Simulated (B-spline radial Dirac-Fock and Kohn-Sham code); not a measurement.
Magnetic form factor of the 6d shell of Ds⁸⁺

System: the Ds⁸⁺ ion in the configuration [Rn] 5f14 6d2 (predicted ground configuration).

Level of theory: Dirac-Fock orbitals of the configuration average with a finite nucleus; a radial finite-basis atomic code. ⟨j_K⟩ is the integral of the 6d radial density with the spherical Bessel function j_K(4πsr), s = sin θ/λ.

```
s (Å⁻¹)     ⟨j0⟩     ⟨j2⟩     ⟨j4⟩
      0   1.0000   0.0000   0.0000
   0.09   0.8617   0.0538   0.0011
   0.11   0.7995   0.0770   0.0023
   0.13   0.7300   0.1019   0.0044
   0.15   0.6552   0.1276   0.0074
   0.18   0.5382   0.1648   0.0139
   0.21   0.4218   0.1974   0.0232
   0.24   0.3124   0.2225   0.0350
   0.28   0.1855   0.2416   0.0539
   0.33   0.0658   0.2412   0.0798
   0.39  -0.0181   0.2106   0.1081
   0.46  -0.0495   0.1514   0.1290
   0.54  -0.0345   0.0805   0.1313
   0.64   0.0047   0.0175   0.1071
   0.75   0.0324  -0.0105   0.0660
   0.88   0.0350  -0.0078   0.0243
   1.03   0.0188   0.0084   0.0000
   1.21   0.0012   0.0189  -0.0032
   1.42  -0.0044   0.0157   0.0053
```

Radial moments of the shell: ⟨r²⟩ = 2.467, ⟨r⁴⟩ = 8.683, ⟨r⁶⟩ = 41.10 in powers of bohr.

Values without a named source are computed, but for edge energies of neutral atoms, which are taken from tables.
